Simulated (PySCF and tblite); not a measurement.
The numbers below are computed, except where a source is named.
5 constitutional isomers of C₃H₅FSi:

```json
{"isomer": "A", "SMILES": "[F:1][C:2]1=[CH:3][SiH2:4][CH2:5]1"}
{"isomer": "B", "SMILES": "[CH:1]#[C:2][C@H:3]([F:4])[SiH3:5]"}
{"isomer": "C", "SMILES": "[F:1][SiH2:2][CH:3]1[CH:4]=[CH:5]1"}
{"isomer": "D", "SMILES": "[F:1][C:2]1=[CH:3][C@@H:4]1[SiH3:5]"}
{"isomer": "E", "SMILES": "[F:1]/[CH:2]=[C:3]1/[CH2:4][SiH2:5]1"}
```

Each isomer is a Boltzmann average at 298.15 K over at most 6 conformers: GFN2-xTB geometries, energies TPSS/def2-TZVP (D3(BJ) added where defined), GFN2-xTB thermal terms. Programs: PySCF with density fitting and tblite.

Q: Rank the isomers by free energy at 298.15 K.

A: 
```tsv
isomer	ΔG (kcal/mol)	ΔE, lowest conformer	conformers	largest weight %	rms dipole (D)
C	0.0	0.0	2	68	2.22
A	3.2	0.6	1	100	1.28
E	26.4	25.2	1	100	1.63
B	31.6	33.5	1	100	1.59
D	47.8	48.8	1	100	1.05
```

ΔG is for one enantiomer.

Cost: the run behind this (10 atoms in its input) took 3.1 min of wall time on one thread of Arm Neoverse V1, with a peak memory of 0.61 GiB. The host was shared with other jobs.
